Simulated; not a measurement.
All-electron atom: Np4+ in [Xe] 4f14 5d10 5f3 6s1.5 6p6 7p0.5 (fractional occupations, a model configuration).

Method: Dirac Kohn-Sham, AM05, spin-unpolarised, spherical densities, finite nucleus; open shells fill j = l - 1/2 first; Fermi nuclear charge, rms radius 5.7436 fm; computed with a radial shooting solver on a logarithmic mesh with Libxc functionals.

Energy parts (hartree):
total: -28842.6291
kinetic: 35466.3122
electron-nucleus: -74441.5138
Hartree: 10605.4050
exchange-correlation: -472.8324

Orbitals (lengths in bohr, moments of r in powers of bohr; <r^-3> diverges for s and p1/2; r(90%) holds 90 % of the orbital's charge):
1s1/2: occ. 2; eigenvalue (hartree) -4362.015; <r^4> 1.857e-07; r(90%) 0.0249; <r> 0.01345; small-component weight 1.30e-01
2s1/2: occ. 2; eigenvalue (hartree) -819.4602; <r^4> 0.00002505; r(90%) 0.0881; <r> 0.05565; small-component weight 3.08e-02
2p1/2: occ. 2; eigenvalue (hartree) -791.5337; <r^4> 0.00001424; r(90%) 0.0762; <r> 0.04496; small-component weight 3.10e-02
2p3/2: occ. 4; eigenvalue (hartree) -643.2939; <r^4> 0.00002737; r(90%) 0.0899; <r^-3> 36720; <r> 0.05532; small-component weight 2.61e-02
3s1/2: occ. 2; eigenvalue (hartree) -208.7990; <r^4> 0.0008903; r(90%) 0.214; <r> 0.1449; small-component weight 1.06e-02
3p1/2: occ. 2; eigenvalue (hartree) -195.8783; <r^4> 0.0007518; r(90%) 0.206; <r> 0.1360; small-component weight 1.06e-02
3p3/2: occ. 4; eigenvalue (hartree) -161.6311; <r^4> 0.001210; r(90%) 0.232; <r^-3> 9148; <r> 0.1546; small-component weight 9.12e-03
3d3/2: occ. 4; eigenvalue (hartree) -140.8700; <r^4> 0.0007632; r(90%) 0.207; <r^-3> 1631; <r> 0.1332; small-component weight 9.02e-03
3d5/2: occ. 6; eigenvalue (hartree) -133.9547; <r^4> 0.0008741; r(90%) 0.214; <r^-3> 1247; <r> 0.1387; small-component weight 8.66e-03
4s1/2: occ. 2; eigenvalue (hartree) -54.71139; <r^4> 0.01798; r(90%) 0.451; <r> 0.3147; small-component weight 3.86e-03
4p1/2: occ. 2; eigenvalue (hartree) -48.83419; <r^4> 0.01822; r(90%) 0.454; <r> 0.3127; small-component weight 3.77e-03
4p3/2: occ. 4; eigenvalue (hartree) -39.84654; <r^4> 0.02808; r(90%) 0.505; <r^-3> 2428; <r> 0.3496; small-component weight 3.21e-03
4d3/2: occ. 4; eigenvalue (hartree) -30.40663; <r^4> 0.02926; r(90%) 0.512; <r^-3> 407.2; <r> 0.3457; small-component weight 3.00e-03
4d5/2: occ. 6; eigenvalue (hartree) -28.75764; <r^4> 0.03296; r(90%) 0.528; <r^-3> 302.8; <r> 0.3567; small-component weight 2.86e-03
4f5/2: occ. 6; eigenvalue (hartree) -16.33434; <r^4> 0.03446; r(90%) 0.534; <r^-3> 75.26; <r> 0.3448; small-component weight 2.52e-03
4f7/2: occ. 8; eigenvalue (hartree) -15.90036; <r^4> 0.03650; r(90%) 0.542; <r^-3> 70.33; <r> 0.3502; small-component weight 2.47e-03
5s1/2: occ. 2; eigenvalue (hartree) -13.46297; <r^4> 0.3190; r(90%) 0.922; <r> 0.6532; small-component weight 1.26e-03
5p1/2: occ. 2; eigenvalue (hartree) -11.14977; <r^4> 0.3802; r(90%) 0.965; <r> 0.6781; small-component weight 1.17e-03
5p3/2: occ. 4; eigenvalue (hartree) -8.97822; <r^4> 0.5899; r(90%) 1.08; <r^-3> 584.7; <r> 0.7570; small-component weight 9.73e-04
5d3/2: occ. 4; eigenvalue (hartree) -5.56597; <r^4> 0.9764; r(90%) 1.23; <r^-3> 81.74; <r> 0.8430; small-component weight 7.80e-04
5d5/2: occ. 6; eigenvalue (hartree) -5.24071; <r^4> 1.110; r(90%) 1.27; <r^-3> 59.97; <r> 0.8704; small-component weight 7.37e-04
5f5/2: occ. 3; eigenvalue (hartree) -1.64900; <r^4> 6.143; r(90%) 1.94; <r^-3> 7.583; <r> 1.245; small-component weight 3.74e-04
5f7/2: occ. 0; eigenvalue (hartree) -1.60730; <r^4> 6.644; r(90%) 1.98; <r^-3> 6.971; <r> 1.270; small-component weight 3.61e-04
6s1/2: occ. 1.5; eigenvalue (hartree) -3.28497; <r^4> 6.786; r(90%) 1.98; <r> 1.405; small-component weight 3.26e-04
6p1/2: occ. 2; eigenvalue (hartree) -2.57806; <r^4> 10.05; r(90%) 2.19; <r> 1.541; small-component weight 2.71e-04
6p3/2: occ. 4; eigenvalue (hartree) -2.17396; <r^4> 15.94; r(90%) 2.46; <r^-3> 107.2; <r> 1.732; small-component weight 2.18e-04
6d3/2: occ. 0; eigenvalue (hartree) -1.30440; <r^4> 45.39; r(90%) 3.21; <r^-3> 10.94; <r> 2.220; small-component weight 1.33e-04
6d5/2: occ. 0; eigenvalue (hartree) -1.26101; <r^4> 51.08; r(90%) 3.31; <r^-3> 8.051; <r> 2.289; small-component weight 1.26e-04
6f5/2: occ. 0; eigenvalue (hartree) -0.60693; <r^4> 444.8; r(90%) 5.70; <r^-3> 0.7822; <r> 3.946; small-component weight 5.05e-05
6f7/2: occ. 0; eigenvalue (hartree) -0.60257; <r^4> 460.7; r(90%) 5.75; <r^-3> 0.7443; <r> 3.983; small-component weight 5.01e-05
7s1/2: occ. 0; eigenvalue (hartree) -1.17663; <r^4> 130.3; r(90%) 4.15; <r> 2.968; small-component weight 8.64e-05
7p1/2: occ. 0.5; eigenvalue (hartree) -0.97268; <r^4> 208.5; r(90%) 4.67; <r> 3.335; small-component weight 7.03e-05
7p3/2: occ. 0; eigenvalue (hartree) -0.88090; <r^4> 297.6; r(90%) 5.10; <r^-3> 25.30; <r> 3.654; small-component weight 6.04e-05

The highest occupied level is 7p1/2 at -26.468 eV. The configuration is held as typed, so some empty levels lie below it. The density falls to 0.001 e/bohr^3 at r = 3.89 bohr.

The run behind this took 0.3 s of wall time on one thread (processor not recorded).
